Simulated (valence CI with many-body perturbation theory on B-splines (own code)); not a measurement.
**Sg65+: fill in the table**

Calculated by valence CI with perturbative core correlation (CI+MBPT): five valence electrons over a frozen Dirac-Fock core [Kr], a basis of 7 s, 7 p, 8 d, 6 f, 4 g, 1 h functions for each j, with the one-electron correlation potential Σ1, the two-electron term Σ2, the three-electron term Σ3, Breit, model QED; selected CI, second order for the rest, scaled by the run's own slope (own B-spline code, finite nucleus).

The last digits are not significant, and no measured levels were compared; by estimate large intervals hold to a few tenths of a per cent, small ones and those within an open d or f shell to about a per cent. Excitations out of the core, of the other parity, are not computed and may begin above about 233 eV (a cautious bound); beyond it only levels of the ground parity were kept, without lifetimes.

```tsv
Level	E (cm⁻¹)
(4d3/2^4 4d5/2) J=5/2	0
(4d3/2^3 4d5/2^2) J=5/2 [a]	887010
(4d3/2^3 4d5/2^2) J=7/2 [a]	944720
(4d3/2^3 4d5/2^2) J=3/2 [a]	955040
(4d3/2^3 4d5/2^2) J=11/2	?
(4d3/2^3 4d5/2^2) J=9/2	983800
(4d3/2^3 4d5/2^2) J=5/2 [b]	?
(4d3/2^3 4d5/2^2) J=7/2 [b]	?
(4d3/2^3 4d5/2^2) J=1/2	?
(4d3/2^3 4d5/2^2) J=3/2 [b]	1126500
(4d3/2^2 4d5/2^3) J=5/2 [a]	1824000
(4d3/2^2 4d5/2^3) J=7/2 [a]	1873200
(4d3/2^2 4d5/2^3) J=11/2	?
(4d3/2^2 4d5/2^3) J=9/2 [a]	1887200
(4d3/2^2 4d5/2^3) J=13/2	?
(4d3/2^2 4d5/2^3) J=1/2 [a]	1910800
(4d3/2^2 4d5/2^3) J=3/2 [a]	1920600
(4d3/2^2 4d5/2^3) J=5/2 [b]	1924100
(4d3/2^2 4d5/2^3) J=9/2 [b]	1955200
(4d3/2^2 4d5/2^3) J=7/2 [b]	1966400
```

Levels are named by their leading jj configuration (3d3/2^4 stands for four electrons in 3d with j = 3/2), which in mixed levels can hold well under half, so a name can repeat and another be missing. Letters in brackets count levels of one name in rising energy.

(1) The levels stand in rising order. What does the calculation give for the missing energies?

## Answers

(1) (4d3/2^3 4d5/2^2) J=11/2 955860; (4d3/2^3 4d5/2^2) J=5/2 [b] 1005100; (4d3/2^3 4d5/2^2) J=7/2 [b] 1024800; (4d3/2^3 4d5/2^2) J=1/2 1032100; (4d3/2^2 4d5/2^3) J=11/2 1878800; (4d3/2^2 4d5/2^3) J=13/2 1908900.

Run time: the run behind this needed 3.5 min of wall time on one thread of Intel Xeon at 2.3 GHz. The host was shared with other jobs, which can slow a run.
